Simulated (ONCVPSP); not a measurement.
**Plane-wave convergence, ONCV potential for Ru**

ruthenium, optimised norm-conserving Vanderbilt (ONCV), made with ONCVPSP 4.0.1 (BLYP, scalar-relativistic). Core [Ar] 3d10, reference 4s2 4p6 4d7 5s1. Waves: 4s+5s: rc 1.65 bohr, ncon 3, nbas 7, qcut 7.9 1/bohr, 2 projectors; 4p: rc 1.70 bohr, ncon 3, nbas 7, qcut 8.2 1/bohr, 2 projectors, debl 0.8 Ha; 4d: rc 2.15 bohr, ncon 4, nbas 8, qcut 6.9 1/bohr, 3 projectors, debl 3.7 Ha. Local part: polynomial inside 1.05 bohr (lpopt 3, dvloc0 0 Ha). Core correction: none.

In the p channel the program set the typed energies aside and used -1.701, 0.250 Ha.

Problem. For each optimised wave give the share of its norm inside rc, the residual kinetic energy above qcut (Ha) and the cutoffs (Ha) for errors of 10, 1, 0.1 and 0.01 mHa per electron.

Solution.

```tsv
wave	norm inside rc	residual KE	10 mHa	1 mHa	0.1 mHa	0.01 mHa
4s	0.948	8.8e-07	15.5	20.8	24.7	27.6
5s	0.048	4.0e-07	10.3	18.2	23.1	26.8
4p	0.908	2.0e-07	11.5	14.5	17.1	25.4
p projector 2	0.076	2.2e-07	9.6	12.8	16.4	26.3
4d	0.768	2.9e-06	14.2	17.7	20.3	22.9
d projector 2	0.169	7.8e-05	16.9	20.4	23.7	56.8
d projector 3	0.132	2.9e-03	21.5	27.3	66.8	82.3
```

The occupied waves need 21 Ha and 25 Ha for 1 and 0.1 mHa.

The ONCVPSP run behind this needed 9 s (wall time) on one thread (processor not recorded).
